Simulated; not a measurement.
Relaxation of [HfCl3(OH)]+ (intended: bonds Hf1–Cl2, Hf1–Cl3, Hf1–Cl4, Hf1–O5, O5–H6; reference geometry (rough parent molecule geometry)). Method: B3LYP (VWN5)/def2-TZVP with def2 ECPs, unrestricted as run.

Input:
```yaml
crystal:
  periodic: [false, false, false]
  atoms:
    - { symbol: Hf, position_ang: [0.3546, 0.0423, -0.046] }
    - { symbol: Cl, position_ang: [2.2978, 0.9115, -0.76] }
    - { symbol: Cl, position_ang: [0.776, -0.7429, 2.0102] }
    - { symbol: Cl, position_ang: [-0.0644, -1.7801, -1.2879] }
    - { symbol: O, position_ang: [-1.2338, 0.9533, -0.0049] }
    - { symbol: H, position_ang: [-2.1302, 0.6158, 0.0886] }
basis:
  gaussian: { orbitals: def2-TZVP }
hamiltonian:
  xc: b3lyp5
total_charge: 1
magnetization:
  spin_polarized: true
  initial_magnetization: 1
relax:
  f_tol: 0.004
  max_steps: 150
  escape_saddle: false
```

Output:

```
[...]
relax step   9: F+E_penalty+E_count = -40932.22016584 eV  Δ(F+E_penalty+E_count) = -6.454e-4 eV  max|allowed force component| = 6.540e-2 eV/Å  Δτ_max = 0.0164 Å  (85 SCF iters, accepted)
these checks for a lower state are left out or cut short: starts, cluster_reference, orbital_swaps, neighbouring_geometries, increment
integrals: 0.14 GiB planned
1357 factors; their error is unknown
mean field: 1.79 GiB planned
mean field -40932.22046362 eV, -1504.2313571824 hartree, gradient 8.8e-6 eV, S^2 0.760851; 0 other end points of the search recorded, 0 dependent functions left out
the calculation of the forces begins
reference -40932.22075375 eV, -1504.2313678446 hartree; 36, 35 occupied and 152, 153 virtual orbitals, 1357 factors
relax step  10: F+E_penalty+E_count = -40932.22046362 eV  Δ(F+E_penalty+E_count) = -2.978e-4 eV  max|allowed force component| = 5.212e-2 eV/Å  Δτ_max = 0.0043 Å  (83 SCF iters, accepted)
these checks for a lower state are left out or cut short: starts, cluster_reference, orbital_swaps, neighbouring_geometries, increment
integrals: 0.14 GiB planned
1357 factors; their error is unknown
mean field: 1.78 GiB planned
mean field evaluation 224: about -40932.2411 eV, gradient 2.6e-5 eV
mean field -40932.24106474 eV, -1504.2321142599 hartree, gradient 1.6e-5 eV, S^2 0.759966; 0 other end points of the search recorded, 0 dependent functions left out
the calculation of the forces begins
reference -40932.24135398 eV, -1504.2321248890 hartree; 36, 35 occupied and 152, 153 virtual orbitals, 1357 factors
relax step  11: F+E_penalty+E_count = -40932.24106474 eV  Δ(F+E_penalty+E_count) = -2.060e-2 eV  max|allowed force component| = 4.071e-1 eV/Å  Δτ_max = 0.1923 Å  (90 SCF iters, accepted)
these checks for a lower state are left out or cut short: starts, cluster_reference, orbital_swaps, neighbouring_geometries, increment
integrals: 0.14 GiB planned
1357 factors; their error is unknown
mean field: 1.79 GiB planned
mean field -40932.30741986 eV, -1504.2345527654 hartree, gradient 2.9e-5 eV, S^2 0.759030; 0 other end points of the search recorded, 0 dependent functions left out
the calculation of the forces begins
reference -40932.30770770 eV, -1504.2345633435 hartree; 36, 35 occupied and 152, 153 virtual orbitals, 1357 factors
relax step  12: F+E_penalty+E_count = -40932.30741986 eV  Δ(F+E_penalty+E_count) = -6.636e-2 eV  max|allowed force component| = 6.549e-1 eV/Å  Δτ_max = 0.1902 Å  (56 SCF iters, accepted)
these checks for a lower state are left out or cut short: starts, cluster_reference, orbital_swaps, neighbouring_geometries, increment
integrals: 0.14 GiB planned
1357 factors; their error is unknown
mean field: 1.79 GiB planned
mean field -40932.35962099 eV, -1504.2364711214 hartree, gradient 3.0e-5 eV, S^2 0.757274; 0 other end points of the search recorded, 0 dependent functions left out
the calculation of the forces begins
reference -40932.35990601 eV, -1504.2364815957 hartree; 36, 35 occupied and 152, 153 virtual orbitals, 1357 factors
relax step  13: F+E_penalty+E_count = -40932.35962099 eV  Δ(F+E_penalty+E_count) = -5.220e-2 eV  max|allowed force component| = 4.026e-1 eV/Å  Δτ_max = 0.1947 Å  (48 SCF iters, accepted)
these checks for a lower state are left out or cut short: starts, cluster_reference, orbital_swaps, neighbouring_geometries, increment
integrals: 0.14 GiB planned
1357 factors; their error is unknown
mean field: 1.79 GiB planned
mean field evaluation 256: about -40932.3686 eV, gradient 2.3e-5 eV
mean field -40932.36858106 eV, -1504.2368003979 hartree, gradient 3.1e-5 eV, S^2 0.757497; 0 other end points of the search recorded, 0 dependent functions left out
the calculation of the forces begins
reference -40932.36886619 eV, -1504.2368108763 hartree; 36, 35 occupied and 152, 153 virtual orbitals, 1357 factors
relax step  14: F+E_penalty+E_count = -40932.36858106 eV  Δ(F+E_penalty+E_count) = -8.960e-3 eV  max|allowed force component| = 1.713e-1 eV/Å  Δτ_max = 0.0456 Å  (42 SCF iters, accepted)
these checks for a lower state are left out or cut short: starts, cluster_reference, orbital_swaps, neighbouring_geometries, increment
integrals: 0.14 GiB planned
1357 factors; their error is unknown
mean field: 1.76 GiB planned
mean field -40932.37026527 eV, -1504.2368622917 hartree, gradient 3.5e-5 eV, S^2 0.757636; 0 other end points of the search recorded, 0 dependent functions left out
the calculation of the forces begins
reference -40932.37055063 eV, -1504.2368727785 hartree; 36, 35 occupied and 152, 153 virtual orbitals, 1357 factors
relax step  15: F+E_penalty+E_count = -40932.37026527 eV  Δ(F+E_penalty+E_count) = -1.684e-3 eV  max|allowed force component| = 2.356e-2 eV/Å  Δτ_max = 0.0295 Å  (46 SCF iters, accepted)
these checks for a lower state are left out or cut short: starts, cluster_reference, orbital_swaps, neighbouring_geometries, increment
integrals: 0.14 GiB planned
1357 factors; their error is unknown
mean field: 1.79 GiB planned
mean field -40932.37057400 eV, -1504.2368736371 hartree, gradient 1.7e-5 eV, S^2 0.757564; 0 other end points of the search recorded, 0 dependent functions left out
the calculation of the forces begins
reference -40932.37085926 eV, -1504.2368841205 hartree; 36, 35 occupied and 152, 153 virtual orbitals, 1357 factors
relax step  16: F+E_penalty+E_count = -40932.37057400 eV  Δ(F+E_penalty+E_count) = -3.087e-4 eV  max|allowed force component| = 1.831e-2 eV/Å  Δτ_max = 0.0143 Å  (45 SCF iters, accepted)
these checks for a lower state are left out or cut short: starts, cluster_reference, orbital_swaps, neighbouring_geometries, increment
integrals: 0.14 GiB planned
1357 factors; their error is unknown
mean field: 1.79 GiB planned
mean field -40932.37068256 eV, -1504.2368776266 hartree, gradient 2.5e-5 eV, S^2 0.757552; 0 other end points of the search recorded, 0 dependent functions left out
the calculation of the forces begins
reference -40932.37096780 eV, -1504.2368881091 hartree; 36, 35 occupied and 152, 153 virtual orbitals, 1357 factors
relax step  17: F+E_penalty+E_count = -40932.37068256 eV  Δ(F+E_penalty+E_count) = -1.086e-4 eV  max|allowed force component| = 2.149e-2 eV/Å  Δτ_max = 0.0060 Å  (41 SCF iters, accepted)
these checks for a lower state are left out or cut short: starts, cluster_reference, orbital_swaps, neighbouring_geometries, increment
integrals: 0.14 GiB planned
1357 factors; their error is unknown
mean field: 1.79 GiB planned
mean field -40932.37096503 eV, -1504.2368880071 hartree, gradient 1.9e-5 eV, S^2 0.757563; 0 other end points of the search recorded, 0 dependent functions left out
the calculation of the forces begins
reference -40932.37125024 eV, -1504.2368984885 hartree; 36, 35 occupied and 152, 153 virtual orbitals, 1357 factors
relax step  18: F+E_penalty+E_count = -40932.37096503 eV  Δ(F+E_penalty+E_count) = -2.825e-4 eV  max|allowed force component| = 9.872e-3 eV/Å  Δτ_max = 0.0117 Å  (42 SCF iters, accepted)
these checks for a lower state are left out or cut short: starts, cluster_reference, orbital_swaps, neighbouring_geometries, increment
integrals: 0.14 GiB planned
1357 factors; their error is unknown
mean field: 1.79 GiB planned
mean field evaluation 288: about -40932.3710 eV, gradient 1.3e-1 eV
mean field -40932.37098127 eV, -1504.2368886041 hartree, gradient 2.4e-5 eV, S^2 0.757564; 0 other end points of the search recorded, 0 dependent functions left out
the calculation of the forces begins
reference -40932.37126649 eV, -1504.2368990856 hartree; 36, 35 occupied and 152, 153 virtual orbitals, 1357 factors
relax step  19: F+E_penalty+E_count = -40932.37098127 eV  Δ(F+E_penalty+E_count) = -1.624e-5 eV  max|allowed force component| = 2.377e-3 eV/Å  Δτ_max = 0.0038 Å  (44 SCF iters, accepted)
integrals: 0.14 GiB planned
1357 factors; their error is unknown
mean field: 1.79 GiB planned
mean field evaluation 320: about -40931.7732 eV, gradient 4.6e0 eV
mean field -40932.37098127 eV, -1504.2368886041 hartree, gradient 3.4e-5 eV, S^2 0.757564; 3 other end points of the search recorded, 0 dependent functions left out
the calculation of the forces begins
reference -40932.37126649 eV, -1504.2368990856 hartree; 36, 35 occupied and 152, 153 virtual orbitals, 1357 factors
Total energy: -40932.37126649 eV, -1504.2368990856 hartree
Atom 0 at     0.323284     0.042538    -0.082549 Å, force     0.000322     0.002377    -0.000865 eV/Å
Atom 1 at     2.036064     1.355937    -0.883892 Å, force    -0.001379    -0.001284     0.000661 eV/Å
Atom 2 at     0.848276    -1.390385     1.820715 Å, force     0.000804    -0.000519     0.001315 eV/Å
Atom 3 at     0.293548    -2.281810    -0.823021 Å, force     0.000275    -0.000947    -0.000905 eV/Å
Atom 4 at    -1.343321     0.879662    -0.014601 Å, force     0.001076    -0.001000     0.000088 eV/Å
Atom 5 at    -2.157852     1.393958    -0.016651 Å, force    -0.001098     0.001374    -0.000294 eV/Å
Dipole moment:    -0.493896     0.031385     0.092791 e Å
```

Vibrations at the relaxed geometry, end of the output:

```
mean field -40932.37095548 eV, -1504.2368876564 hartree, gradient 2.6e-6 eV, S^2 0.757564; 0 other end points of the search recorded, 0 dependent functions left out
the calculation of the forces begins
reference -40932.37124070 eV, -1504.2368981379 hartree; 36, 35 occupied and 152, 153 virtual orbitals, 1357 factors
Total energy: -40932.37124213 eV, -1504.2368981907 hartree
Atom 0 at     0.323284     0.042538    -0.082549 Å, force     0.000682     0.001848    -0.000562 eV/Å
Atom 1 at     2.036064     1.355937    -0.883892 Å, force    -0.001378    -0.000799     0.000393 eV/Å
Atom 2 at     0.848276    -1.390385     1.820715 Å, force     0.000567    -0.000516     0.001380 eV/Å
Atom 3 at     0.293548    -2.281810    -0.823021 Å, force     0.000109    -0.000940    -0.000952 eV/Å
Atom 4 at    -1.343321     0.879662    -0.014601 Å, force     0.001111    -0.000982     0.000046 eV/Å
Atom 5 at    -2.157852     1.393958    -0.016651 Å, force    -0.001091     0.001389    -0.000305 eV/Å
Dipole moment:    -0.493896     0.031386     0.092791 e Å
Vibrations: 60.52 83.66 94.30 128.71 144.40 267.67 340.41 372.84 414.77 479.09 776.81 3840.27 cm⁻¹, zero-point energy 0.434158 eV
```

Outcome: the intended bonds are there; minimum. On the way the run lingered on a plateau 14.61 kJ/mol above its end. Spin–orbit coupling is left out, which matters for heavy atoms. The multiplicity was held at 2; other spin states were not compared, and one may lie lower. <S²> = 0.76. Bonds are judged by distance (1.2 times the sum of covalent radii, 1.32 for bridging hydrogen, 1.5 where pieces are held stiffly; atoms across a flat four-ring of two O, N, S or halogen bridges, and doubly bridged s-block atoms, are not joined).
